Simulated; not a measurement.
Consider the ligand exchange at a Zn–Br bond: `[CH3][Zn][Br]` + CH₃OH → `C[O][Zn][CH3]` + HBr.

Calculated with an electronic-structure code (gas phase, PBE0-D4/def2-TZVP geometries, no zero-point term in ΔE). CCSD(T)/CBS is the MP2 limit (def2-TZVPP, def2-QZVPP) plus CCSD(T) − MP2 in def2-TZVPP, frozen cores. This one scheme is used for every species. DFT in def2-TZVPP. For Br outer-core shells are correlated without core-valence functions, which leaves a few kJ/mol of doubt a bond. Scalar relativity is left out up to krypton. One conformer a species, not always the lowest.

(1) Is it downhill or uphill in electronic energy at CCSD(T)/CBS, and by how much? (Best estimate.)

(2) What do these levels give: LDA (SPW92), BLYP-D4, PBE, r2SCAN, RPA@PBE/def2-TZVPP, SCS-MP2/def2-QZVPP? (Estimate.)

Largest T1 diagnostic among the species: 0.015.

Answers

(1) The program gave: Uphill: ΔE = +124.1 kJ/mol.

(2) Computed: LDA (SPW92) 109.4, BLYP-D4 106.9, PBE 115.8, r2SCAN 119.7, RPA@PBE/def2-TZVPP 107.5, SCS-MP2/def2-QZVPP 119.8 kJ/mol.

From r2SCAN to r2SCAN0 (25 % exact exchange), in def2-TZVPP and without D4, ΔE moves by +10.7 kJ/mol. At CCSD(T), def2-SVP lies −10.4 kJ/mol from the extrapolated value and def2-TZVPP −6.8 kJ/mol. Leaving LDA and LC-ωPBE aside and taking each functional with its dispersion term where it has one, the values, not all of them listed here, spread over 25.0 kJ/mol, from BLYP-D4 to BHLYP-D4. LDA lies −6.4 kJ/mol from PBE without D4.

Wall times of runs on species here (2 to 6 atoms): CCSD(T)/def2-SVP single point (2 runs), 0.45 to 0.55 s each; CCSD(T)/def2-QZVPP single point (2 runs), 6.5 to 87 s each. They ran on 2 threads of AMD EPYC 7R13 (where recorded). Some hosts were shared, so the times are rough. The program was a development build.
